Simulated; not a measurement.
Start from `CC#CS` and change one atom or group to get `CC#C[SiH3]`.

PBE0-D4/def2-TZVP geometries, multiplicity 1. Each molecule was computed in one conformer, which needn't be the lowest.

```json
{"property": "LUMO energy (B3LYP/def2-TZVPP) / eV", "`CC#CS`": "-0.22"}
{"property": "LUMO energy (PBE/def2-TZVPP) / eV", "`CC#CS`": "-0.94"}
{"property": "size of the dipole moment (ωB97M-V/def2-TZVPP) / D", "`CC#CS`": "1.30"}
{"property": "LUMO energy (ωB97M-V/def2-TZVPP) / eV", "`CC#CS`": "2.02"}
{"property": "HOMO energy (ωB97M-V/def2-TZVPP) / eV", "`CC#CS`": "-8.59"}
{"property": "HOMO–LUMO gap (PBE/def2-TZVPP) / eV", "`CC#CS`": "4.42"}
```

Problem. What does the change do to each property? (An estimate is asked.)

Solution. The program gave:
```json
{"property": "LUMO energy (B3LYP/def2-TZVPP) / eV", "`CC#C[SiH3]`": "0.04", "shift": "0.26"}
{"property": "LUMO energy (PBE/def2-TZVPP) / eV", "`CC#C[SiH3]`": "-0.69", "shift": "0.25"}
{"property": "size of the dipole moment (ωB97M-V/def2-TZVPP) / D", "`CC#C[SiH3]`": "1.64", "shift": "0.34"}
{"property": "LUMO energy (ωB97M-V/def2-TZVPP) / eV", "`CC#C[SiH3]`": "2.21", "shift": "0.19"}
{"property": "HOMO energy (ωB97M-V/def2-TZVPP) / eV", "`CC#C[SiH3]`": "-9.95", "shift": "-1.36"}
{"property": "HOMO–LUMO gap (PBE/def2-TZVPP) / eV", "`CC#C[SiH3]`": "5.85", "shift": "1.43"}
```

With PBE0 the HOMO falls by 1.24 eV and the LUMO rises by 0.21 eV, so the gap widens by about 1.45 eV. PBE moves the HOMO by -1.19 eV and ωB97M-V by -1.36 eV. Dipoles are sizes alone; their direction can turn.

B3LYP here is the variant with VWN-RPA as its local correlation; programs differ in this.

Positive LUMOs are unbound, so they and the gaps depend on the basis.

Wall times of runs on species here (8 to 10 atoms): PBE0-D4/def2-TZVPP single point (2 runs), 2.9 to 3.3 s each; B97M-V/def2-TZVPP single point (2 runs), 8.5 to 12 s each; wB97M-V/def2-TZVPP single point (2 runs), 12 to 14 s each; PBE0-D4/def2-TZVP relaxation (2 runs), 21 to 24 s each; PBE0-D4/def2-TZVP vibrational analysis (2 runs), 94 s to 2.7 min each. They ran on 2 threads of Arm Neoverse V1. The hosts were shared, and the program was a development build.
